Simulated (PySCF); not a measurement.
**Dipole moment and polarisability of Ga(H2S)Me3**

Ga(H2S)Me3, C3H11GaS.
Cartesian coordinates in Å at the PBE0-D3(BJ)/def2-SVP level; atoms count from 1:
```
atom  x, y, z in Å
Ga1    0.0526    0.1049   -0.3372
S2     0.0607    0.0966    2.3835
H3    -1.2406   -0.2338    2.5306
H4     0.4676   -1.1834    2.5263
C5     2.0266    0.0933   -0.5443
H6     2.2802    0.0317   -1.6165
H7     2.4935   -0.7772   -0.0562
H8     2.4986    1.0072   -0.1513
C9    -0.9374    1.8142   -0.5304
H10   -0.9716    2.0974   -1.5962
H11   -0.4401    2.6384    0.0049
H12   -1.9791    1.7466   -0.1794
C13   -0.9362   -1.6082   -0.5455
H14   -1.9312   -1.5787   -0.0726
H15   -0.3813   -2.4659   -0.1323
H16   -1.0968   -1.8170   -1.6169
```

Level: wB97X-D/def2-SVPD (PySCF), static field, nuclei fixed, core orbitals frozen in the response. The polarisability tensor in these axes (au):

```
x   91.05 -0.13 -0.70
y   -0.13 91.06 -1.20
z   -0.70 -1.20 92.29
```

Q: Give the principal values, the mean and the anisotropy Δα = √{½[(α1 − α2)² + (α2 − α3)² + (α1 − α3)²]}.

A: Principal values 90.07, 91.17 and 93.16 au; mean 91.47 au = 13.55 Å³ = 15.08 × 10⁻⁴⁰ C²·m²/J; Δα = 2.71 au (3 % of the mean).

Q: What is the dipole moment, and where does it point?

A: (-0.51, -0.94, 2.13) D, 2.38 D in size, pointing from the negative to the positive side. Measured along this direction, the outermost atoms are H10 and H6 at the negative end and H4 and H3 at the positive end.

Q: Find the Langevin capture rate constant for H3O+ (19.018 u) meeting this molecule (147.984 u), k = 2.342 × 10⁻⁹ cm³/s × √(α in Å³ / reduced mass in u).

A: The reduced mass is 16.85 u, so k = 2.10 × 10⁻⁹ cm³/s. The formula leaves out the permanent dipole, which adds to the capture rate.

Q: What depolarisation ratio follows for Rayleigh scattering of linearly polarised light, taking the static tensor?

A: ρ = 3Δα²/(45ᾱ² + 4Δα²) = 22.1/(376468 + 29.4) = 5.86e-05.

Q: In a dilute gas of rigid molecules at 250 K, how does the orientational term μ²/3kT compare with the electronic polarisability?

A: In Gaussian units μ²/3kT = 54.83 Å³ against 13.55 Å³, a ratio of 4.05; the Debye molar polarisation (4π/3)N_A(α + μ²/3kT) is 172.5 cm³/mol, leaving out the vibrational part.

Q: What are the principal values of the traceless quadrupole moment, Θ = ½Σq(3rr − r²1), about the centre of nuclear charge?

A: -5.67, -2.03, 7.71 D·Å. The values depend on the origin, since the dipole doesn't vanish. The electronic extent ⟨r²⟩ about the same centre is 995 bohr², a root-mean-square distance of 1.91 Å for the 76 electrons.

Q: Refractivity n − 1 of an ideal gas of it at 298.15 K and 1 atm, from the electronic α?

A: N = p/kT = 2.4615 × 10¹⁹ cm⁻³, so n − 1 = 2π × N × 13.55 × 10⁻²⁴ cm³ = 2096 × 10⁻⁶ at long wavelengths, for an ideal gas.

Geometry: PBE0-D3(BJ)/def2-SVP; no solvent, vibrations or thermal averaging. The calculation is non-relativistic, for gallium too.

Timing: the TDDFT wB97X-D/def2-SVPD run behind this (16 atoms in its input) took 34 s of wall time on one thread of AMD EPYC 9R45, with a peak memory of 0.98 GiB. The host was shared with other jobs.
